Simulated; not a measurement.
Computed with an electronic-structure code on PBE0-D4/def2-TZVP structures; ΔE is electronic, products minus reactants. CBS: MP2 limit from def2 TZ/QZ plus the TZ coupled-cluster correction, frozen cores. This one scheme is used for every species. DFT in def2-TZVPP. Elements past krypton have def2 core potentials. For Mo outer-core shells are correlated without core-valence functions, which leaves a few kJ/mol of doubt a bond. Each species was taken in one conformer, which may not be the lowest.

`C[N]=[Mo]([OH])([F])([Cl])[Cl]` + HCl → `C[N]=[Mo]([F])([Cl])([Cl])[Cl]` + H₂O  (ligand exchange at a Mo–O bond)

`C[N]=[Mo]([OH])([F])([Cl])[Cl]`:

```xyz
11

C     1.526   -1.161    0.102
N     0.556   -0.145    0.124
Mo   -0.949    0.671    0.226
O    -0.801    1.785   -1.233
F    -0.607    1.431    1.869
Cl   -3.180    1.348    0.575
Cl   -1.891   -1.382   -0.208
H     2.054   -1.207    1.060
H     1.022   -2.119   -0.078
H     2.253   -0.983   -0.697
H     0.017    1.762   -1.740
```

HCl:

```xyz
2

Cl   -0.182   -0.044   -0.611
H     0.182    0.044    0.611
```

`C[N]=[Mo]([F])([Cl])([Cl])[Cl]`:

```xyz
10

C    -0.397   -1.157    1.270
N    -0.037   -0.209    0.292
Mo    0.342    0.888   -0.907
F     1.715    1.921   -0.192
Cl   -1.018    2.669   -0.412
Cl    1.997   -0.192   -2.074
Cl   -1.135    0.284   -2.548
H    -1.221   -1.772    0.897
H     0.464   -1.794    1.493
H    -0.709   -0.639    2.182
```

H₂O:

```xyz
3

O    -0.345    0.127    0.128
H    -0.155   -0.708   -0.305
H     0.500    0.580    0.177
```

CCSD(T)/CBS gives -10.1 kcal/mol.

Problem. Another level gave -11.1 kcal/mol. Which?
A. r2SCANh-D4/def2-TZVPP
B. CCSD(T)/def2-TZVPP
C. HF/def2-TZVPP
D. CAM-B3LYP-D4/def2-TZVPP

Solution. A. r2SCANh-D4 -11.1, CAM-B3LYP-D4 -9.9, CCSD(T)/def2-TZVPP -8.5, HF/def2-TZVPP -13.6 kcal/mol.

Problem. What do rigid-rotor, harmonic-oscillator terms from PBE0-D4/def2-TZVP frequencies (298.15 K, 1 bar) make of the CCSD(T)/CBS value? (An estimate is asked.)

Solution. The program gave: ΔZPE = +0.9 kcal/mol, ΔH = -8.6 kcal/mol, ΔS = 22 J/(mol·K), ΔG = -10.2 kcal/mol. Modes under 50 cm⁻¹ make the entropy rough.

Largest T1 diagnostic among the species: 0.021, so the coupled-cluster value is less sure than usual.

From BLYP to BHLYP (50 % exact exchange), in def2-TZVPP and without D4, ΔE moves by −1.8 kcal/mol. In def2-TZVPP, CCSD(T) changes the Hartree–Fock value by +5.1 kcal/mol (the triples alone add +0.7 kcal/mol) and MP2 changes it by +3.4 kcal/mol. At CCSD(T), def2-SVP lies +1.6 kcal/mol from the extrapolated value and def2-TZVPP +1.6 kcal/mol.

CCSD(T)/CBS has its own doubt, a few kJ/mol and more with outer-core shells, so smaller differences from it don't rank the levels.

Wall-clock times of runs on species here (2 to 11 atoms): r2SCANh-D4/def2-TZVPP single point (4 runs), 0.4 to 17 s each on 2 threads, plus one NVIDIA H100 GPU for 2 of the runs; PBE0-D4/def2-TZVPP single point (4 runs), 0.2 to 14 s each on 2 threads, plus one NVIDIA H100 GPU for 2 of the runs; CCSD(T)/def2-TZVPP single point (4 runs), 0.25 to 22 s each on 2 threads, plus one NVIDIA H100 GPU for 2 of the runs; PBE0-D4/def2-TZVP vibrational analysis (4 runs), 0.8 s to 2.1 min each on 2 threads, plus one NVIDIA H100 GPU for 2 of the runs. The processor was AMD EPYC 7R13 (where recorded). Some hosts and some GPUs were shared, and the program was a development build.
